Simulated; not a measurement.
Minus the highest occupied eigenvalue as an estimate of the ionisation energy, Hg20+ to Hg39+. The LB94 potential has the -1/r tail that LDA and GGA lack but no energy functional. All-electron calculation, Dirac Kohn-Sham, LB94 model potential, spin-unpolarised, spherical densities, finite nucleus; open shells fill j = l - 1/2 first; Fermi nuclear charge, rms radius 5.4648 fm. Program: a radial shooting solver on a logarithmic mesh with Libxc functionals.

species       configuration   HOMO  -e(HOMO) (eV)  <r> (bohr)  IE, NIST (eV)    kind
Hg20+    [Kr] 4d10 4f13 5s1  5s1/2         562.01       0.796            560  theory
Hg21+        [Kr] 4d10 4f13  4f7/2         616.19       0.451            590  theory
Hg22+        [Kr] 4d10 4f12  4f7/2         662.73       0.444            650  theory
Hg23+        [Kr] 4d10 4f11  4f7/2         710.49       0.437            710  theory
Hg24+        [Kr] 4d10 4f10  4f7/2         759.44       0.430            760  theory
Hg25+         [Kr] 4d10 4f9  4f7/2         809.57       0.423            820  theory
Hg26+         [Kr] 4d10 4f8  4f7/2         860.86       0.417            880  theory
Hg27+         [Kr] 4d10 4f7  4f7/2         913.30       0.411            930  theory
Hg28+         [Kr] 4d10 4f6  4f5/2         972.85       0.402            990  theory
Hg29+         [Kr] 4d10 4f5  4f5/2         1027.9       0.396           1050  theory
Hg30+         [Kr] 4d10 4f4  4f5/2         1084.1       0.391           1110  theory
Hg31+         [Kr] 4d10 4f3  4f5/2         1141.4       0.386           1160  theory
Hg32+         [Kr] 4d10 4f2  4f5/2         1199.8       0.381           1220  theory
Hg33+         [Kr] 4d10 4f1  4f5/2         1259.2       0.376           1280  theory
Hg34+             [Kr] 4d10  4d5/2         1545.8       0.399           1549  theory
Hg35+              [Kr] 4d9  4d5/2         1603.0       0.396           1603  theory
Hg36+              [Kr] 4d8  4d5/2         1660.8       0.393           1661  theory
Hg37+              [Kr] 4d7  4d5/2         1719.2       0.390           1723  theory
Hg38+              [Kr] 4d6  4d5/2         1778.3       0.388           1780  theory
Hg39+              [Kr] 4d5  4d5/2         1838.0       0.385           1839  theory

Reference values: NIST Atomic Spectra Database (exp. = measured, semi-emp. = semi-empirical, theory = theoretical value adopted there). Spin polarisation and multiplet splitting are left out.

Beside tabulated values, note that spin-unpolarised runs miss the spin-polarisation part of the exchange energy of open shells.

Run times: 20 timed runs behind this took 0.13 to 0.18 s of wall time each (median 0.16 s), on one thread (processor not recorded).
